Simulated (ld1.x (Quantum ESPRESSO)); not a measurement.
## Ta: PAW pseudisation with PBE, scalar-relativistic reference atom.

- Element: Ta (Z = 73)
- Generator: ld1.x (Quantum ESPRESSO) 7.5
- Type: PAW
- Functional: PBE
- Relativity: scalar-relativistic
- Frozen core: [Xe] 4f14
- Valence charge: 5
- Reference configuration: 5d3 6s1.5 6p0 (charge +0.5)
- Partial waves: 6s (bound): rcut 1.95, rcutus 2.45 bohr; 6s channel at 1.65 Ry: rcut 1.95, rcutus 2.45 bohr; 6p (bound, empty): rcut 2.20, rcutus 2.80 bohr; 6p channel at 1.95 Ry: rcut 2.20, rcutus 2.80 bohr; 5d (bound): rcut 1.95, rcutus 2.25 bohr; 5d channel at 0.75 Ry: rcut 1.95, rcutus 2.25 bohr; 5f channel at 0.45 Ry: rcut 2.15, rcutus 2.45 bohr; 5f channel at 3.2 Ry: rcut 2.15, rcutus 2.45 bohr
- Local potential: all-electron potential smoothed inside 2.40 bohr (lloc = -1)
- Core correction: a·sin(br)/r model core inside 2.15 bohr
- Augmentation charge: PSQ, inside the norm-conserving radii

All-electron outer shells of the reference configuration (PBE, scalar-relativistic, ld1.x):

| shell | level (eV) | outermost node (bohr) | outermost maximum (bohr) |
| --- | --- | --- | --- |
| 4f | -28.14 | – | 0.44 |
| 6s | -8.44 | 1.32 | 2.71 |
| 5d | -6.91 | 0.65 | 1.58 |
| 6p | -3.89 | 1.59 | 3.66 |

Is a potential produced?

No. ld1.x (Quantum ESPRESSO) 7.5 stopped with "run_pseudo: Errors in PS-KS equation": the pseudo-atom solver did not find the valence states with the expected number of nodes, which is the usual sign of a ghost state. Before that it printed "Warning: n=1, l=0 expected 0 nodes, found 1".

Timing: the calculation behind this lasted 0.94 s of wall time on one thread (processor not recorded).
